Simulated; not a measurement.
Results of a calculation; reference values are marked as such.
At84+, 1 electrons, occupied as 1s1. Code: a radial shooting solver on a logarithmic mesh with Libxc functionals. Model: scalar-relativistic Kohn-Sham, PBE, spin-unpolarised, spherical densities, point nucleus; without spin polarisation the odd electron is poorly described.

Radial electron density D(r) = 4 pi r^2 rho(r):

```
   r/bohr * D(r) (the largest magnitude, 51.3, reaches the edge; | marks zero)
 0.001071 |       *
 0.001151 |       *
 0.001237 |        *
 0.001329 |         *
 0.001429 |          *
 0.001547 |           *
 0.001663 |             *
 0.001787 |              *
 0.001921 |               *
 0.002081 |                 *
 0.002236 |                   *
 0.002403 |                    *
 0.002582 |                      *
 0.002775 |                        *
 0.003006 |                          *
  0.00323 |                            *
 0.003472 |                               *
 0.003731 |                                 *
 0.004009 |                                   *
 0.004343 |                                      *
 0.004668 |                                        *
 0.005016 |                                          *
  0.00539 |                                            *
 0.005793 |                                               *
 0.006275 |                                                 *
 0.006744 |                                                  *
 0.007247 |                                                    *
 0.007788 |                                                     *
  0.00837 |                                                      *
 0.009067 |                                                      *
 0.009744 |                                                      *
  0.01047 |                                                     *
  0.01125 |                                                    *
  0.01209 |                                                   *
   0.0131 |                                                *
  0.01408 |                                              *
  0.01513 |                                           *
  0.01626 |                                        *
  0.01747 |                                    *
  0.01893 |                                *
  0.02034 |                            *
  0.02186 |                        *
  0.02349 |                    *
  0.02545 |                *
  0.02735 |             *
  0.02939 |          *
  0.03158 |        *
  0.03394 |     *
  0.03677 |   *
  0.03951 |  *
  0.04246 | *
  0.04563 |*
  0.04904 |*
  0.05312 *
  0.05709 *
  0.06135 *
```

D(r) has 1 maximum, at r = 0.00921 bohr.

Timing: the run behind this took 0.02 s on one thread (processor not recorded).
